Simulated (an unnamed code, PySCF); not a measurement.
Reaction 3 R1 → P1, each structure at its B3LYP-D3(BJ)/def2-TZVP stationary point, reached from a drawn start (curvature not checked).
R1, H2O (SMILES O) (charge 0, multiplicity 1, Z-matrix in Å and degrees):
```
O
H 1 0.9627
H 1 0.9627 2 105.24
```
P1, H6O3 (SMILES O.O.O) (charge 0, multiplicity 1, Z-matrix in Å and degrees):
```
O
H 1 0.9622
H 1 0.9784 2 106.21
O 3 1.8736 1 151.65 2 119.29
H 4 0.9617 3 123.90 1 114.97
H 4 0.9778 5 106.57 3 100.90
O 6 1.8960 4 149.71 5 -132.50
H 7 0.9618 6 126.05 4 114.93
H 7 0.9786 8 106.34 6 100.40
```

P less R. No zero-point or thermal terms. One arrangement of each flexible species, with no search for the lowest. No counterpoise correction.

Programs: the unnamed code with Gaussian orbitals; PySCF for the D3/D4 terms. Each number belongs to the level named beside it.

Problem. One of these levels gives -65.9 kJ/mol for the reaction energy. Which one is it?
A) HF/aug-cc-pVDZ
B) PBE-D3(BJ)/def2-TZVPPD
C) BLYP-D4/def2-TZVPPD
D) BLYP/def2-TZVPPD

Solution. C, BLYP-D4/def2-TZVPPD. The others give -42.0 (HF/aug-cc-pVDZ), -72.8 (PBE-D3(BJ)/def2-TZVPPD), -54.8 (BLYP/def2-TZVPPD)
